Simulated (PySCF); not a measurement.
Electron correlation in Cu²⁺ (copper, charge +2)

[Ar] 3d9, 2D determinant. Calculation: PySCF 2.14, in x2c-TZVPPall with one added diffuse shell each of s, p, d, f type (7s6p5d3f1g, 80 functions); scalar relativity by spin-free X2C-1e. Frozen: [Ar]; 9 electrons correlated.

| level | correlation energy (mhartree) |
| --- | --- |
| CCSD | -302.37 |
| (T) | -6.79 |
| CCSD(T) | -309.16 |

Diagnostics: T1 = 0.0075, D1 = 0.0113, largest double amplitude 0.016.

Cost of the coupled-cluster step: about 17 core-seconds, for 9 correlated electrons.
